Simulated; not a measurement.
`CCOC(O)F` + `[SiH3]S` → `OC(F)S[SiH3]` + ethanol  (substitution at a C–O bond)

Program: an electronic-structure code. Geometries: PBE0-D4/def2-TZVP. ΔE: electronic, gas phase. CBS: MP2 limit from def2 TZ/QZ plus the TZ coupled-cluster correction, frozen cores. DFT in def2-TZVPP. B3LYP here is the variant with VWN-RPA as its local correlation; programs differ in this. One conformer a species, not always the lowest.

```csv
level,ΔE (kJ/mol),difference from CCSD(T)/CBS
PBE-D4,17.0,-6.3
r2SCAN-D4,24.9,1.6
PBE0-D4,23.7,0.4
B3LYP-D4,24.5,1.2
ωB97X-V,30.2,6.9
ωB97M-V,27.6,4.3
B2PLYP,27.4,4.1
PBE,18.3,-5.0
r2SCAN,25.0,1.7
PBE0,24.8,1.5
B3LYP,27.1,3.8
HF/def2-TZVPP,46.2,22.9
MP2/def2-TZVPP,25.3,2.0
SCS-MP2/def2-TZVPP,27.9,4.6
CCSD/def2-TZVPP,33.6,10.3
CCSD(T)/def2-TZVPP,30.7,7.4
HF/def2-QZVPP,45.7,22.4
MP2/def2-QZVPP,20.9,-2.4
SCS-MP2/def2-QZVPP,23.7,0.4
HF/CBS(def2),45.6,22.3
MP2/CBS(def2),18.0,-5.3
CCSD/CBS(def2),26.3,3.0
CCSD(T)/CBS,23.3,0
```

Largest T1 diagnostic among the species: 0.012.

In def2-TZVPP, CCSD(T) changes the Hartree–Fock value by −15.6 kJ/mol (the triples alone add −2.9 kJ/mol) and MP2 changes it by −20.9 kJ/mol. From PBE to PBE0 (25 % exact exchange), in def2-TZVPP and without D4, ΔE moves by +6.5 kJ/mol.

CCSD(T)/CBS has its own doubt, a few kJ/mol and more with outer-core shells, so smaller differences from it don't rank the levels.

Wall-clock times of runs on species here (6 to 13 atoms): PBE-D4/def2-TZVPP single point (4 runs), 1.5 to 3.2 s each on 2 to 4 threads, plus one NVIDIA H100 GPU for one of the runs; PBE0-D4/def2-TZVP vibrational analysis (3 runs), 28 s to 2.7 min each on 2 to 4 threads. They ran on AMD EPYC 7R13 or Arm Neoverse V1 (where recorded). Some hosts and some GPUs were shared, so the times are rough. The program was a development build.
